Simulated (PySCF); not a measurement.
## Telling isomers of C8H10N2 apart by NMR

[PySCF 2.14.0 with density-fitted response routines: GFN2-xTB geometry; shieldings: GIAO PBE0/pcSseg-1; one conformer; non-relativistic; rapidly exchanging positions averaged; gas phase]

Shifts are taken against calculated references (same method and geometry level): $^{1}$H (σref 31.72), $^{13}$C (σref 186.93) against TMS. Where no couplings were computed, multiplicities follow the n + 1 count of equivalent neighbours, and m marks all less simple cases (inequivalent or close neighbours, rings, F or P nearby). Shifts are as computed. Against solution values, carbons near 30 ppm lie about +3 ppm off and those near 130 ppm about +5 ppm. Of 1211 compounds with measured shifts, 218 miss one by over three times the rms of a fit or turn the order of signals round; such compounds aren't used in these exercises. OH and NH positions are gas-phase values without hydrogen bonding to other molecules.

(1) Tabulate the signals of `C=Cc1cc(C)nnc1C`, `[H]/N=C/C=N\[C@H]1C=CC=CC1` and their relative energies.

(2) What is the quickest way to tell C=Cc1cc(C)nnc1C from [H]/N=C/C=N\[C@H]1C=CC=CC1?

Answers

(1) 
```tsv
SMILES	carbon types	δC	δH	E rel. (kcal/mol)
C=Cc1cc(C)nnc1C	3×C 2×CH 1×CH2 2×CH3	162.7, 157.2, 142.4, 137.8, 128.2, 124.6, 24.8, 23.5	7.33 (s, 1H), 7.12 (m, 1H), 6.25 (m, 1H), 5.92 (m, 1H), 2.93 (s, 3H), 2.86 (s, 3H)	0.0
[H]/N=C/C=N\[C@H]1C=CC=CC1	7×CH 1×CH2	164.2, 159.0, 143.9, 133.5, 131.3, 128.8, 65.0, 31.5	12.65 (br s, 1H), 8.58 (d, 1H), 8.27 (d, 1H), 6.37 (m, 1H), 6.18 (m, 1H), 6.18 (m, 1H), 5.99 (m, 1H), 5.92 (m, 1H), 2.62 (m, 1H), 2.42 (m, 1H)	24.1
```

Energies are electronic energies at PBE0/pcSseg-1 on these geometries, without zero-point or thermal terms, each for the one conformer computed, which needn't be the lowest.

(2) Both give the same number of carbon signals, but DEPT or the intensities differ. The first has a substituted aromatic carbon next to a ring nitrogen (C) at 162.7 ppm, the second an allylic sp3 CH2 at 31.5 ppm. Their most deshielded carbons lie at 162.7 and 164.2 ppm. In the proton spectra the most deshielded non-exchanging signals are 7.33 (s, 1H) and 8.58 (d, 1H).

Of two timed runs behind this (PBE0/pcSseg-1 NMR shielding; inputs of 20 atoms), the shorter needed 42 s of wall time and the longer 2.1 min, on one thread (processor not recorded).
